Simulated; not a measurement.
A set of 12 reactions (bond dissociation), with CCSD(T)/CBS values in kJ/mol:

```tsv
reaction	ΔE
`CO[SiH2]N` → `C[O]`• + `N[SiH2]`•	513.9
`O[SiH](F)[SiH3]` → F• + `O[SiH][SiH3]`•	662.2
`FB(F)Cl` → `F[B]Cl`• + F•	718.1
`[SH][Ge]([SH])([SH])[SH]` → `[SH][Ge]([SH])[SH]`• + `[SH]`•	330.7
`COC(Cl)I` → `Cl[CH]I`• + `C[O]`•	376.0
`[CH3][GeH]([F])[Cl]` → F• + `[CH3][GeH][Cl]`•	562.3
`[F][GeH2][Br]` → Br• + `[F][GeH2]`•	391.5
`[OH][Ge]([OH])([Cl])[Cl]` → `[OH][Ge]([Cl])[Cl]`• + `[OH]`•	457.8
`O[SiH](F)N[SiH3]` → `[NH][SiH3]`• + `O[SiH]F`•	529.3
`C[CH2][GaH][CH3]` → `[CH3]`• + `C[CH2][GaH]`•	345.9
`[F][GeH2][Br]` → F• + `[GeH2][Br]`•	546.4
`O[Si@@H](Cl)O[Si@H](F)Cl` → F• + `O[SiH](Cl)O[SiH]Cl`•	687.5
```

Computed with an electronic-structure code on PBE0-D4/def2-TZVP structures; ΔE is electronic, products minus reactants. CCSD(T)/CBS adds triple-zeta CCSD(T) − MP2 to the extrapolated MP2 energy (def2 sets, frozen cores). This one scheme is used for every species, atoms too. DFT in def2-TZVPP. Open shells (•) are unrestricted, without spin–orbit coupling. Spin–orbit coupling would lower the free atoms: a little for F; clearly for Br. def2 core potentials past Kr. Bonds to Br, Ga, Ge, I are less sure, by a few kJ/mol each and by 10 to 20 or more in all where they break to atoms, as the def2 sets lack core-valence functions. Scalar relativity is left out up to krypton. One conformer a species, not always the lowest.

(1) Give the mean, mean absolute and largest difference (level minus CCSD(T)/CBS, kJ/mol) for: r2SCAN-D4, PBE0-D4, ωB97X-V, ωB97M-V, B2PLYP, PBE, MP2/def2-TZVPP, SCS-MP2/def2-TZVPP, CCSD(T)/def2-TZVPP, HF/def2-QZVPP, MP2/def2-QZVPP, SCS-MP2/def2-QZVPP, MP2/CBS(def2), CCSD/CBS(def2). (An estimate is asked.)

The largest T1 diagnostic in the set is 0.019, for `C[O]`• (customary mark 0.045).

CCSD(T)/CBS is a level of theory with its own doubt, and the functionals carry their triple-zeta basis error, so these figures describe this set and don't rank the functionals.

## Answers

(1) Computed: 
```json
{"level": "r2SCAN-D4", "mean": "-30.2", "mean absolute": "30.2", "largest": "-47.8"}
{"level": "PBE0-D4", "mean": "-27.9", "mean absolute": "27.9", "largest": "-41.2"}
{"level": "ωB97X-V", "mean": "-10.7", "mean absolute": "10.7", "largest": "-19.6"}
{"level": "ωB97M-V", "mean": "-11.0", "mean absolute": "11.3", "largest": "-22.6"}
{"level": "B2PLYP", "mean": "-23.2", "mean absolute": "23.2", "largest": "-29.0"}
{"level": "PBE", "mean": "-28.7", "mean absolute": "28.7", "largest": "-55.9"}
{"level": "MP2/def2-TZVPP", "mean": "14.9", "mean absolute": "14.9", "largest": "33.8"}
{"level": "SCS-MP2/def2-TZVPP", "mean": "2.0", "mean absolute": "5.4", "largest": "18.2"}
{"level": "CCSD(T)/def2-TZVPP", "mean": "-15.2", "mean absolute": "15.2", "largest": "-20.4"}
{"level": "HF/def2-QZVPP", "mean": "-147.0", "mean absolute": "147.0", "largest": "-171.4"}
{"level": "MP2/def2-QZVPP", "mean": "23.8", "mean absolute": "23.8", "largest": "41.3"}
{"level": "SCS-MP2/def2-QZVPP", "mean": "11.6", "mean absolute": "11.9", "largest": "26.0"}
{"level": "MP2/CBS(def2)", "mean": "30.1", "mean absolute": "30.1", "largest": "47.3"}
{"level": "CCSD/CBS(def2)", "mean": "-9.6", "mean absolute": "9.6", "largest": "-15.5"}
```

Wall-clock times of runs on species here (2 to 13 atoms): PBE0-D4/def2-TZVPP single point (28 runs), 0.35 to 10 s each on 2 to 4 threads, plus one NVIDIA H100 GPU for 3 of the runs; B97M-V/def2-TZVPP single point (23 runs), 0.96 to 21 s each on 2 to 4 threads, plus one NVIDIA H100 GPU for one of the runs; CCSD(T)/def2-QZVPP single point (5 runs), 2.7 to 22 s each on 2 to 4 threads, plus one NVIDIA H100 GPU for one of the runs; wB97M-V/def2-TZVPP single point (28 runs), 1.1 to 27 s each on 2 to 4 threads, plus one NVIDIA H100 GPU for 3 of the runs; PBE0-D4/def2-TZVP relaxation (28 runs), 1.4 s to 7.6 min each on 2 to 4 threads, plus one NVIDIA H100 GPU for 5 of the runs; PBE0-D4/def2-TZVP vibrational analysis (23 runs), 2.7 s to 5 min each on 2 to 4 threads, plus one NVIDIA H100 GPU for one of the runs. They ran on various AMD EPYC, Arm Neoverse and Intel Xeon processors (where recorded). Some hosts and some GPUs were shared, so the times are rough. The program was a development build.
